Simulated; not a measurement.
Ligand exchange: Cd(CH3)Cl + C2H6OSn → Cd(CH3)(OH) + C2H5ClSn

Species: Cd(CH3)Cl, singlet; C2H6OSn `C[CH2][Sn][OH]`, singlet; Cd(CH3)(OH), singlet; C2H5ClSn `C[CH2][Sn][Cl]`, singlet. The partners trade Cl for OH: Cd–Cl and Sn–OH bonds give way to Cd–OH and Sn–Cl.

Shapes, held fixed at every level: PBE0-D4/def2-TZVP. Flexible molecules stand in one conformer, not always the lowest. Programs: an electronic-structure code. Electronic energies: no zero-point or thermal term.

| level | kind | ΔE (kJ/mol) | less CCSD(T)/def2-TZVPP |
| --- | --- | --- | --- |
| HF/def2-SVP | Hartree–Fock | +58.0 | +9.6 |
| HF/def2-TZVPP | Hartree–Fock | +59.3 | +10.9 |
| SPW92/def2-TZVPP | LDA | +46.5 | -1.9 |
| r2SCAN-D4/def2-TZVPP | meta-GGA | +48.1 | -0.3 |
| B3LYP-D4/def2-TZVPP | global hybrid | +44.9 | -3.5 |
| BHLYP-D4/def2-TZVPP | global hybrid | +50.0 | +1.6 |
| MP2/def2-TZVPP | perturbation theory | +45.1 | -3.3 |
| CCSD(T)/def2-TZVPP | coupled cluster or CI | +48.4 | 0.0 |

The highest level, CCSD(T)/def2-TZVPP, gives ΔE = +48.4 kJ/mol; the levels span +44.9 to +59.3. The column of differences is taken from that level and isn't an error. No measured value is set beside it here. For atoms past krypton def2 sets carry core potentials with scalar relativity. Outer-core shells of Cd, Sn are correlated in most correlated rows, in sets that cover them unevenly.

Run times: 27 timed runs behind this (inputs of 6 to 10 atoms) took 0.5 s to 2.1 min of wall time each (median 4.4 s), on 2 to 4 threads of various AMD EPYC and Arm Neoverse processors (where recorded), plus one NVIDIA H100 GPU for 2 of the runs. Some hosts and some GPUs were shared with other jobs. The program was a development build.
